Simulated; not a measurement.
One group Y is varied and pulled off as a radical: Y-Sb(OH)2. Isolated molecules, 0 K electronic values unless said otherwise. Each species was relaxed from one start; no search for lower structures was made at this level. In the def2 sets, heavy atoms carry core potentials. Strings in code marks are SMILES.

The vertical ionisation energy (Delta-SCF) from two functionals at the same geometries (B3LYP-D3(BJ)/def2-SVP), both: PBE-D3(BJ)/def2-TZVP and PBE0-D3(BJ)/def2-TZVP.

| species | PBE-D3(BJ)/def2-TZVP (eV) |
|---|---|
| Y = methyl (`[Sb]([CH3])([OH])[OH]` (O–Sb–O–H torsion -90°, O–Sb–O–H torsion -51°)) | 9.18 |
| Y = isopropyl (`C[CH](C)[Sb]([OH])[OH]`) | 8.53 |
| Y = n-butyl (`CCC[CH2][Sb]([OH])[OH]`) | 8.63 |
| Y = tert-butyl | 8.31 |
| Y = vinyl (`[OH][Sb]([OH])[CH]=C`) | 9.13 |
| Y = allyl (`C=C[CH2][Sb]([OH])[OH]`) | 8.30 |
| Y = phenyl | 8.63 |
| Y = trifluoromethyl | 9.83 |
| Y = 2,2,2-trifluoroethyl (`[OH][Sb]([OH])[CH2]C(F)(F)F`) | 9.47 |
| Y = cyclopentyl | 8.40 |

### Question
What does PBE0-D3(BJ)/def2-TZVP give for each?

### Answer

- Y = methyl (`[Sb]([CH3])([OH])[OH]` (O–Sb–O–H torsion -90°, O–Sb–O–H torsion -51°)): 9.42
- Y = isopropyl (`C[CH](C)[Sb]([OH])[OH]`): 8.76
- Y = n-butyl (`CCC[CH2][Sb]([OH])[OH]`): 8.91
- Y = tert-butyl: 8.52
- Y = vinyl (`[OH][Sb]([OH])[CH]=C`): 9.40
- Y = allyl (`C=C[CH2][Sb]([OH])[OH]`): 8.52
- Y = phenyl: 8.91
- Y = trifluoromethyl: 10.26
- Y = 2,2,2-trifluoroethyl (`[OH][Sb]([OH])[CH2]C(F)(F)F`): 9.86
- Y = cyclopentyl: 8.66
Over these rows, drawn at random from the members with no instability flagged (it was tested for open shells, ions and some series alone), PBE minus PBE0-D3(BJ): mean -0.28 eV, from -0.43 eV to -0.22 eV.
